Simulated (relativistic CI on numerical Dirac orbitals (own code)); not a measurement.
Inner-shell lines of Cn82+

Computed by Dirac-Coulomb-Breit CI, KLI orbitals optimised for each configuration, a model potential for QED, unscaled Slater integrals (own radial code, finite nucleus).

CI space (outside the closed core 1s2 2s2 3s2 3p6 3d10): 2p⁶4s², 2p⁵4s²4d, 2p⁵4s²5s, 2p⁵4s²5d, 2p⁵4s4p5d, 2p⁶4s4p, 2p⁵4s4p5s. Levels of other configurations are missing.

The table holds the strongest lines. The upper levels have an inner-shell vacancy. Auger decay, open to those above the ionisation limit, is not computed, and radiative decays to configurations outside the model are missing too. Absolute energies can be off by a few tenths of a per cent, so close lines can change order. LS names give the leading component, which can be well under half, for lower levels too. Brackets number the levels in order of energy.

| λ (Å) | Upper | Lower | A (s⁻¹) | gA (s⁻¹) |
| --- | --- | --- | --- | --- |
| 0.46082 | 2p⁵4s²4d ¹P°1 [13] | 2p⁶4s² ¹S0 [1] | 3.99e+15 | 1.20e+16 |
| 0.42307 | 2p⁵4s4p5d ³D1 [60] | 2p⁶4s4p ³P°1 [3] | 1.73e+15 | 5.19e+15 |
| 0.423066 | 2p⁵4s4p5d ³D1 [49] | 2p⁶4s4p ³P°0 [2] | 1.80e+15 | 5.41e+15 |
| 0.423047 | 2p⁵4s4p5d ³D2 [61] | 2p⁶4s4p ³P°1 [3] | 1.70e+15 | 8.50e+15 |
| 0.422965 | 2p⁵4s²5d ¹P°1 [31] | 2p⁶4s² ¹S0 [1] | 1.86e+15 | 5.58e+15 |
| 0.422859 | 2p⁵4s4p5d ³P2 [110] | 2p⁶4s4p ³P°2 [4] | 1.29e+15 | 6.45e+15 |
| 0.422835 | 2p⁵4s4p5d ¹P1 [125] | 2p⁶4s4p ¹P°1 [5] | 1.81e+15 | 5.43e+15 |
| 0.42283 | 2p⁵4s4p5d ³P1 [112] | 2p⁶4s4p ³P°2 [4] | 1.72e+15 | 5.15e+15 |
| 0.422829 | 2p⁵4s4p5d ³D3 [113] | 2p⁶4s4p ³P°2 [4] | 7.15e+14 | 5.00e+15 |
| 0.422734 | 2p⁵4s4p5d ³D3 [117] | 2p⁶4s4p ³P°2 [4] | 6.19e+14 | 4.33e+15 |
| 0.422617 | 2p⁵4s4p5d ¹D2 [129] | 2p⁶4s4p ¹P°1 [5] | 7.27e+14 | 3.64e+15 |
| 0.330827 | 2p⁵4s²4d ³D°1 [131] | 2p⁶4s² ¹S0 [1] | 3.23e+15 | 9.68e+15 |
| 0.310206 | 2p⁵4s4p5d ³F2 [149] | 2p⁶4s4p ³P°1 [3] | 8.21e+14 | 4.11e+15 |
| 0.310191 | 2p⁵4s4p5d ³D1 [150] | 2p⁶4s4p ³P°1 [3] | 1.30e+15 | 3.89e+15 |
| 0.310169 | 2p⁵4s4p5d ³D1 [147] | 2p⁶4s4p ³P°0 [2] | 1.34e+15 | 4.01e+15 |
| 0.310093 | 2p⁵4s²5d ³D°1 [143] | 2p⁶4s² ¹S0 [1] | 1.57e+15 | 4.70e+15 |
| 0.310026 | 2p⁵4s4p5d ³P2 [174] | 2p⁶4s4p ³P°2 [4] | 1.47e+15 | 7.35e+15 |
| 0.310002 | 2p⁵4s4p5d ³F2 [182] | 2p⁶4s4p ¹P°1 [5] | 1.48e+15 | 7.38e+15 |
| 0.310001 | 2p⁵4s4p5d ³P1 [176] | 2p⁶4s4p ³P°2 [4] | 1.35e+15 | 4.06e+15 |
| 0.309995 | 2p⁵4s4p5d ³D3 [177] | 2p⁶4s4p ³P°2 [4] | 1.43e+15 | 1.00e+16 |

The calculation behind this took 1.1 s (wall time) on one thread (processor not recorded).
